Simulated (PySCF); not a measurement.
The 1-electron isoelectronic series, spin-free X2C

All values are computed (PySCF 2.14, energy differences of UHF-based or UKS calculations, no spin-orbit coupling). Each ion has its own even-tempered basis scaled to its charge (16s7p4d3f3g for the first); frozen: nothing. Ionisation energies in eV.

| ion | configuration | UHF | LDA | PBE | PBE0 | r2SCAN | NIST (with spin-orbit, Breit and QED) |
| --- | --- | --- | --- | --- | --- | --- | --- |
| Rf¹⁰³⁺ | 1s1 (2S) | 177563.8 | 177418.7 | 177630.0 | 177613.4 | 177611.9 | 177142 ± 9 (t) |
| Sg¹⁰⁵⁺ | 1s1 (2S) | 186286.7 | 186138.7 | 186362.1 | 186343.2 | 186340.6 | 185835 ± 11 (t) |
| Bh¹⁰⁶⁺ | 1s1 (2S) | 190795.4 | 190646.0 | 190875.9 | 190855.7 | 190852.5 | 190329 ± 12 (t) |
| Hs¹⁰⁷⁺ | 1s1 (2S) | 195398.8 | 195248.0 | 195484.7 | 195463.2 | 195459.3 | 194911 ± 14 (t) |
| Mt¹⁰⁸⁺ | 1s1 (2S) | 200107.4 | 199955.2 | 200199.1 | 200176.1 | 200171.5 | 199605 ± 15 (t) |
| Ds¹⁰⁹⁺ | 1s1 (2S) | 204897.4 | 204744.0 | 204995.1 | 204970.6 | 204965.3 | 204394 ± 16 (t) |

(1) Interpolate the row of Db¹⁰⁴⁺.

Each ion has its own basis, which adds noise of up to about 0.1 % along the series.

NIST values marked (s) are semi-empirical, (t) theoretical. Open shells are high-spin determinants of the terms that Hund's rules give.

Results:

(1) configuration 1s1 (2S); UHF 181876.1; LDA 181729.5; PBE 181946.6; PBE0 181929.0; r2SCAN 181927.0; NIST (with spin-orbit, Breit and QED) 181445 ± 10 (t).
